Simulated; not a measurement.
`[SiH3][CH2][AlH][Cl]` + NH₃ → `[NH2][AlH][Cl]` + `C[SiH3]` at 298.15 K and 1 bar (ligand exchange at the Al–C bond).

Calculated with an electronic-structure code (gas phase, PBE0-D4/def2-TZVP geometries, no zero-point term in ΔE). CCSD(T)/CBS is the MP2 limit (def2-TZVPP, def2-QZVPP) plus CCSD(T) − MP2 in def2-TZVPP, frozen cores. This one scheme is used for every species. Each species was taken in one conformer, which may not be the lowest.

```csv
species,CCSD(T)/CBS energy (Eh),H − E (kJ/mol),S (J/(mol·K))
`[SiH3][CH2][AlH][Cl]`,-1032.60790,178.2,364.6
NH₃,-56.50880,100.5,192.4
`[NH2][AlH][Cl]`,-758.40905,104.9,293.9
`C[SiH3]`,-330.73916,173.3,255.5
```

H − E and S are ideal-gas, rigid-rotor, harmonic terms from PBE0-D4/def2-TZVP, for one conformer and one mirror image of each species. 1 Eh = 2625.50 kJ/mol, R = 8.31446 J/(mol·K).

Task: By hand: ΔE, ΔH, ΔS and ΔG.

Result: ΔE = (-758.40905) + (-330.73916) − (-1032.60790) − (-56.50880) = -0.03151 Eh = -82.7 kJ/mol. Δ(H − E) = 104.9 + 173.3 − 178.2 − 100.5 = -0.5, so ΔH = -83.2 kJ/mol. ΔS = 293.9 + 255.5 − 364.6 − 192.4 = -7.6 J/(mol·K). ΔG = -83.2 − 298.15 × (-7.6)/1000 = -80.9 kJ/mol.

Task: By hand: the equilibrium constant, and the temperature at which ΔG would vanish if ΔH and ΔS stayed fixed.

Result: log₁₀ K = −ΔG/(RT ln 10) = 14.2. ΔG = 0 at ΔH/ΔS = 10947 K, far beyond where these terms or the molecules hold.

The number of gas molecules stays the same, so ΔS is small and ΔH decides. A doubt of 5 kJ/mol in ΔE shifts log₁₀ K by 0.9 here. Other conformers and mirror images would add mixing entropy, several J/(mol·K) or more a flexible species. Modes under 60 cm⁻¹, often nearly free rotors, make the harmonic entropy too high. These are equilibria of isolated gas molecules and say nothing of rates. Largest T1 diagnostic: 0.010 (customary marks: 0.02 for closed shells, 0.045 for open ones).

Wall-clock times of runs on species here (4 to 10 atoms): PBE0-D4/def2-TZVPP single point (4 runs), 0.46 to 8.5 s each on 2 to 4 threads; CCSD(T)/def2-QZVPP single point, 10 s on 2 threads; PBE0-D4/def2-TZVP vibrational analysis (4 runs), 7.5 s to 5.2 min each on 2 to 4 threads; PBE0-D4/def2-TZVP relaxation (4 runs), 2.4 s to 1.9 min each on 2 to 4 threads. They ran on various AMD EPYC, Arm Neoverse and Intel Xeon processors (where recorded). Some hosts were shared, and the program was a development build.
